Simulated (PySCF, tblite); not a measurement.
Isomers of C8H7NO, one GFN2-xTB conformer each. Single-point energies are computed at PBE0/pcSseg-1 (PySCF, gas phase, no added dispersion term), electronic only.

Question: Rank them by PBE0/pcSseg-1 energy, lowest first (kJ/mol).
A. `[CH:1]#[C:2]/[CH:3]=[C:4](\[C:5]#[CH:6])[NH:7][C:8]([CH3:9])=[O:10]` with C3–C4–N7–C8 0°, C4–N7–C8–C9 180°
B. `[cH:1]1[cH:2][o:3][c:4](-[n:5]2[cH:6][cH:7][cH:8][cH:9]2)[cH:10]1` with O3–C4–N5–C6 0°
C. `[OH:1][c:2]1[cH:3][cH:4][n:5]2[cH:6][cH:7][cH:8][c:9]2[cH:10]1` with H–O1–C2–C3 180°
D. `Cc1ccc2oncc2c1`
E. `C#Cc1cc[n+]([O-])c(C)c1`

Answer: C (0.0), B (69.7), D (70.4), E (292.0), A (345.3).

As drawn, the lowest has an aromatic ring and an O–H bond, which the highest lacks; the highest has a C=O bond, a C≡C bond and an N–H bond, which the lowest lacks. Neighbours about 10 kJ/mol apart or less (c1coc(-n2cccc2)c1 and Cc1ccc2oncc2c1) can change places with a better method, another conformer or zero-point energy. GFN2-xTB itself gives, in the same order: 0.0, 31.2, 95.2, 311.4, 391.6. Both levels put the same isomer lowest; measured from each level's own lowest isomer, the values differ by up to 46.3 kJ/mol (C#C/C=C(\C#C)NC(C)=O: 391.6 against 345.3).

Q: Which frontier levels, dipoles and rotational constants go with these structures?

A: 
```csv
SMILES,"HOMO (eV, PBE0/pcSseg-1)",LUMO (eV),dipole (D),"A, B, C (MHz)"
Oc1ccn2cccc2c1,-5.27,-0.65,0.53,"3630, 1077, 830.9"
c1coc(-n2cccc2)c1,-6.03,-0.37,1.38,"4673, 916.7, 766.4"
Cc1ccc2oncc2c1,-7.12,-1.28,3.65,"3617, 1048, 816.8"
C#Cc1cc[n+]([O-])c(C)c1,-6.30,-1.71,2.85,"3234, 918.4, 718.4"
C#C/C=C(\C#C)NC(C)=O,-6.41,-1.56,4.14,"2341, 829.8, 614.9"
```

Q: What happens when harmonic zero-point energies from GFN2-xTB frequencies are added?

A: 
```tsv
SMILES	ZPE (kJ/mol)	electronic (kJ/mol)	with ZPE (kJ/mol)
Oc1ccn2cccc2c1	340.0	0.0	0.0
c1coc(-n2cccc2)c1	340.3	69.7	69.9
Cc1ccc2oncc2c1	339.9	70.4	70.3
C#Cc1cc[n+]([O-])c(C)c1	330.6	292.0	282.6
C#C/C=C(\C#C)NC(C)=O	319.3	345.3	324.6
```

The zero-point energies span 21.0 kJ/mol. The order is unchanged.

Wall time of the runs with 17 atoms in the input, where recorded: PBE0/pcSseg-1 NMR shielding in PySCF (5 runs), 60 s to 2.9 min each. They ran on one thread of various AMD EPYC, Arm Neoverse and Intel Xeon processors (where recorded). The times give a sense of scale. Some hosts were shared with other jobs.
